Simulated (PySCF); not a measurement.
## $^{17}$O chemical shifts

PySCF calculation with PBE0/pcSseg-1 with gauge-including orbitals and GFN2-xTB structure; a single conformation, no relativistic terms, in vacuum, averaged over atoms made equivalent by symmetry, fast rotation or ring inversion.

Shieldings were converted by a linear fit to measured shifts: $^{17}$O (scatter 10.7 ppm rms, 12.2 ppm with the 3 outliers that the fit left out vs liquid water, solution or neat liquid). A few per cent of atoms miss by over 2 rms, more outside the fitted compound classes.

**Question.** Give the $^{17}$O shifts of `CC(C)[C@@H](C)COC=O`, `CCC(C)(C)C(=O)OC`, `C=C1[C@@H](CF)[C@H]1O[SiH2]F`, `CCOC(=O)[C@@H](C)CC`, `CC[C@@H]1CC[C@H](F)CO1`, `C[P@@](=O)(CCCO)C(F)(F)F`, `O=C(O)CC(F)(F)F`.

**Answer.** 
| compound | environment | δ (ppm) |
| --- | --- | --- |
| [CH3:1][CH:2]([CH3:3])[C@@H:4]([CH3:5])[CH2:6][O:7][CH:8]=[O:9] | O9: ester carbonyl oxygen | 351.4 |
| [CH3:1][CH:2]([CH3:3])[C@@H:4]([CH3:5])[CH2:6][O:7][CH:8]=[O:9] | O7: ester alkoxy oxygen | 147.9 |
| [CH3:1][CH2:2][C:3]([CH3:4])([CH3:5])[C:6](=[O:7])[O:8][CH3:9] | O7: ester carbonyl oxygen | 369.6 |
| [CH3:1][CH2:2][C:3]([CH3:4])([CH3:5])[C:6](=[O:7])[O:8][CH3:9] | O8: ester alkoxy oxygen | 125.7 |
| C=C1[C@@H](CF)[C@H]1O[SiH2]F | oxygen bonded to C, Si | 20.3 |
| [CH3:1][CH2:2][O:3][C:4](=[O:5])[C@@H:6]([CH3:7])[CH2:8][CH3:9] | O5: ester carbonyl oxygen | 332.1 |
| [CH3:1][CH2:2][O:3][C:4](=[O:5])[C@@H:6]([CH3:7])[CH2:8][CH3:9] | O3: ester alkoxy oxygen | 168.5 |
| CC[C@@H]1CC[C@H](F)CO1 | ether oxygen | 13.9 |
| [CH3:1][P@@:2](=[O:3])([CH2:4][CH2:5][CH2:6][OH:7])[C:8]([F:9])([F:10])[F:11] | O3: P=O oxygen | 30.9 |
| [CH3:1][P@@:2](=[O:3])([CH2:4][CH2:5][CH2:6][OH:7])[C:8]([F:9])([F:10])[F:11] | O7: alcohol oxygen | 27.5 |
| [O:1]=[C:2]([OH:3])[CH2:4][C:5]([F:6])([F:7])[F:8] | O1: carbonyl oxygen | 382.4 |
| [O:1]=[C:2]([OH:3])[CH2:4][C:5]([F:6])([F:7])[F:8] | O3: acid hydroxyl oxygen | 152.0 |

**Question.** Order these by $^{17}$O shift, lowest first.
A. C=C1C(=C)C(C=O)=C1[SiH3]
B. Clc1ccc2oncc2c1
C. FC[C@H]1CCCOCC1

**Answer.** C (4.4 ppm, ether oxygen), B (289.0 ppm, aromatic ring oxygen), A (603.4 ppm, aldehyde oxygen).

In solution the two oxygens of a carboxylic acid give one averaged line by proton exchange, and hydrogen bonding shields acid and N–H amide carbonyl oxygens by tens of ppm; neither is in these numbers.

Timing: 10 timed runs behind this (PBE0/pcSseg-1 NMR shielding; inputs of 11 to 23 atoms) took 24 s to 2.8 min of wall time each (median 58 s), on one thread of various Arm Neoverse processors (where recorded). Some hosts were shared with other jobs.
